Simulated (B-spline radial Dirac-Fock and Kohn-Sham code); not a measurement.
## Electron momentum distribution of Md⁶⁷⁺: Compton profiles

System: the Md⁶⁷⁺ ion, configuration 1s2 2s2 2p6 3s2 3p6 3d10 4s2 4p4.

Model: the impulse approximation on relativistic Hartree-Fock (Dirac-Fock) wave functions, averaged over the configuration. Program: a B-spline atomic structure program. pz is in atomic units of momentum; subshell profiles are per electron, for a selection of subshells; open shells are spread over both j values by their weights.

```tsv
pz	J total	J 3s1/2	J 3d5/2	J 4s1/2	J 4p3/2
0	1.027	0.0493	0.0217	0.0836	0.0576
0.5	1.025	0.0491	0.0217	0.0828	0.0576
0.6	1.024	0.0490	0.0217	0.0824	0.0576
0.8	1.022	0.0489	0.0217	0.0814	0.0576
1	1.019	0.0487	0.0217	0.0802	0.0576
1.2	1.015	0.0484	0.0217	0.0788	0.0576
1.4	1.011	0.0481	0.0217	0.0771	0.0575
1.6	1.006	0.0478	0.0217	0.0752	0.0574
1.8	1.001	0.0474	0.0217	0.0731	0.0573
2	0.9945	0.0470	0.0217	0.0709	0.0571
2.5	0.9766	0.0457	0.0217	0.0646	0.0564
3	0.9553	0.0442	0.0217	0.0578	0.0553
4	0.9039	0.0407	0.0217	0.0437	0.0514
5	0.8444	0.0366	0.0217	0.0312	0.0451
7	0.7211	0.0277	0.0216	0.0158	0.0288
10	0.5745	0.0157	0.0209	0.0115	0.0107
15	0.4150	0.00559	0.0176	0.00771	0.00634
20	0.2822	0.00394	0.0123	0.00230	0.00411
30	0.1297	0.00306	0.00420	0.00125	0.000600
40	0.06776	0.00117	0.00120	0.000585	0.000482
60	0.02388	0.000145	0.000108	5.63e-05	0.000208
100	0.006106	0.000101	2.45e-06	3.41e-05	1.91e-05
```

J(0) = 1.027. The 4s1/2 subshell gives the largest part, 16 %.

Mean momentum ⟨p⟩ by subshell (a.u.): 1s1/2 135, 2s1/2 48.0, 2p1/2 61.6, 2p3/2 46.3, 3s1/2 23.8, 3p1/2 28.1, 3p3/2 23.7, 3d3/2 28.3, 3d5/2 27.0, 4s1/2 14.6, 4p1/2 16.4, 4p3/2 14.8.

Values without a named source are computed, but for edge energies of neutral atoms, which are taken from tables.
